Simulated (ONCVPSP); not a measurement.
**Cutoff test, Md (Z = 101), ONCV**

```
Element                 : mendelevium (Md)
Generator               : ONCVPSP 4.0.1
Type                    : optimised norm-conserving Vanderbilt (ONCV)
Functional              : BLYP
Relativity              : scalar-relativistic
Frozen core             : [Xe] 4f14 5d10
Valence charge          : 23
Reference configuration : 5f13 6s2 6p6 7s1 (charge +1)
Partial waves           : 6s+7s: rc 2.25 bohr, ncon 4, nbas 8, qcut 6.8 1/bohr, 2 projectors; 6p: rc 1.75 bohr, ncon 4, nbas 9, qcut 5.5 1/bohr, 1 projector; d scattering state at 0.24 Ha: rc 2.25 bohr, ncon 4, nbas 7, qcut 4.3 1/bohr, 2 projectors, debl 3.7 Ha; 5f: rc 1.35 bohr, ncon 3, nbas 8, qcut 10.3 1/bohr, 2 projectors, debl 3.3 Ha
Local potential         : polynomial inside 0.85 bohr (lpopt 5, dvloc0 0 Ha)
Core correction         : Teter function, fcfact 5.25, rcfact 1.8
```

In the d channel the program set the typed energies aside and used 0.050, 3.750 Ha.

For each optimised wave give the share of its norm inside rc, the residual kinetic energy above qcut (Ha) and the cutoffs (Ha) for errors of 10, 1, 0.1 and 0.01 mHa per electron.

| wave | norm inside rc | residual KE | 10 mHa | 1 mHa | 0.1 mHa | 0.01 mHa |
| --- | --- | --- | --- | --- | --- | --- |
| 6s | 0.984 | 2.1e-08 | 9.2 | 13.0 | 15.8 | 18.2 |
| 7s | 0.125 | 4.7e-08 | 7.4 | 12.6 | 15.9 | 18.6 |
| 6p | 0.668 | 7.5e-04 | 9.4 | 14.5 | 73.4 | 92.2 |
| d projector 1 | 0.129 | 9.4e-06 | 4.1 | 6.2 | 7.7 | 9.6 |
| d projector 2 | 0.120 | 8.3e-04 | 7.5 | 9.8 | 36.4 | 45.5 |
| 5f | 0.768 | 3.5e-04 | 43.5 | 49.7 | 119.3 | 262.1 |
| f projector 2 | 0.061 | 4.7e-04 | 42.6 | 50.5 | 79.6 | 193.0 |

The occupied waves need 50 Ha and 119 Ha for 1 and 0.1 mHa. Note: ghosts flagged at negative energy: s at -561.3 eV, p at -343.3 eV, d at -1.61 eV (the flag in d may be a real empty level of the ion); GHOST(+) flagged for s at 117.7 eV. A true bound ghost makes a file unfit for plane-wave use. 1 of 4 tests not solved or not reliable.

The ONCVPSP run behind this took 7.6 s of wall time on one thread (processor not recorded).
